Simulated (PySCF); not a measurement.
Geometries of 3 isomers of C2H5BrOSi, from PySCF, PBE0-D3(BJ)/def2-SVP geometry optimisation, gas phase. One conformer each, no zero-point energy, no frequencies.

Question: Which isomer lies lowest at this level?
A.
```xyz
10
angstrom
Si     1.607   -0.440   -0.207
O      0.013   -0.987   -0.111
C     -1.184   -0.467    0.149
C     -1.577    0.812    0.168
Br    -0.456    2.273   -0.199
H      2.391   -1.705   -0.245
H      1.854    0.332   -1.454
H      1.974    0.346    1.003
H     -1.941   -1.230    0.365
H     -2.608    1.076    0.397
```
B.
```xyz
10
angstrom
C     -1.088    0.643    0.494
C     -0.486    0.460   -0.681
O      0.810    0.123   -0.884
Si     1.930   -0.436    0.215
Br     2.563    1.158    1.627
H     -0.563    0.558    1.449
H     -2.145    0.909    0.515
H     -1.019    0.580   -1.630
H      1.347   -1.543    1.018
H      3.105   -0.835   -0.591
```
C.
```xyz
10
angstrom
C     -1.484   -0.215    0.130
C     -0.196   -0.391   -0.612
O     -0.100   -0.976   -1.667
Si     1.489    0.305    0.031
Br     1.244    1.421    1.952
H     -2.300   -0.731   -0.395
H     -1.710    0.860    0.225
H     -1.381   -0.596    1.159
H      2.033    1.234   -0.996
H      2.415   -0.839    0.248
```

Answer: B. That is `C=CO[SiH2]Br`, 10.4 kcal/mol below the next.

```json
{"SMILES": "C=CO[SiH2]Br", "atoms numbered as above": "[CH2:1]=[CH:2][O:3][SiH2:4][Br:5]", "E (Eh)": "-3017.03660", "relative (kcal/mol)": "0.0", "relative (kJ/mol)": "0.0", "dipole (D)": "1.19"}
{"SMILES": "CC(=O)[SiH2]Br", "atoms numbered as above": "[CH3:1][C:2](=[O:3])[SiH2:4][Br:5]", "E (Eh)": "-3017.02005", "relative (kcal/mol)": "10.4", "relative (kJ/mol)": "43.5", "dipole (D)": "1.13"}
{"SMILES": "[SiH3]O/C=C\\Br", "atoms numbered as above": "[SiH3:1][O:2]/[CH:3]=[CH:4]\\[Br:5]", "E (Eh)": "-3016.97871", "relative (kcal/mol)": "36.3", "relative (kJ/mol)": "152.0", "dipole (D)": "0.65"}
```

Cost: 3 timed runs behind this (PBE0-D3(BJ)/def2-SVP geometry optimisation; inputs of 10 atoms) took 82 s to 2.3 min of wall time each, on one thread of Arm Neoverse N1 or Intel Xeon at 2.5 GHz (where recorded). Some hosts were shared, so the times are rough.
